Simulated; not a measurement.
## Reading a saddle point

A first-order saddle point of C$_{2}$H$_{9}$BO, closed shell, PBE0-D4/def2-TZVP, with one imaginary mode of 1341i cm⁻¹:

```
13
angstrom
B -0.3903 -0.6862 0.5854
C -0.6913 0.9925 1.1029
H -1.3616 -1.3258 0.8713
H 0.6723 -1.0148 1.0377
H -0.5226 0.5027 -0.1738
O -0.3246 -0.4464 -0.9564
C 0.9702 -0.4587 -1.5230
H -0.7345 0.6375 2.1347
H -1.6557 1.4619 0.8944
H 0.1092 1.7353 1.0592
H 1.6474 0.2251 -0.9985
H 0.8933 -0.1563 -2.5687
H 1.3882 -1.4668 -1.4651
```

Computed with an electronic-structure code (basis: def2-TZVPP and def2-QZVPP); correlated methods freeze the cores. Extrapolation: Hartree–Fock as exp(−7.88 √X), correlation as X^−2.97.

Problem. Which contacts change along the imaginary mode, and what lies on either side? (Judge from chemistry; the calculation decides.)

Solution. The calculation gives: The step is CH₅B ([BH2][CH3]) + CH₄O ([CH3][OH]) → CH₅BO ([BH2][O][CH3]) + CH₄, with the molecules in contact on both sides. Shortening one way: B1–O6, C2–H5; lengthening the same way: B1–C2, H5–O6.
| pair | one side (Å) | saddle (Å) | other side (Å) |
| --- | --- | --- | --- |
| B1–O6 | 1.67 | 1.56 | 1.34 |
| C2–H5 | 2.65 | 1.38 | 1.09 |
| B1–C2 | 1.59 | 1.78 | 3.46 |
| H5–O6 | 0.96 | 1.25 | 3.05 |

Problem. Which side is lower, and how far does the saddle lie above each? (Judge from chemistry; the value comes from the calculation.)

Solution. Computed: The side with B1–O6, C2–H5 short is lower by 93.8 kJ/mol; the saddle lies 219.3 kJ/mol above it and 125.4 kJ/mol above the other (CCSD(T) at an estimated basis limit (MP2 extrapolated from triple and quadruple zeta, plus CCSD(T) − MP2 in triple zeta); electronic energies).

The T1 diagnostic stays at or below 0.013.

The step is the kind of ligand exchange by which a precursor binds to a hydroxyl group, or is hydrolysed, in atomic layer deposition of oxides.

Labels in which every atom is bracketed show which atoms are joined, not bond orders.

For scale, one of the runs: CCSD(T)/def2-TZVPP, 250 basis functions, launched by `dft run in.yaml --threads 4 --pin off --events-out ev --progress --plain --max-ram 9574MiB`. Time: 39 s of wall clock on 4 CPU threads of an Intel Xeon 6975P-C; the host was shared. Peak host memory: 6.2 GiB.
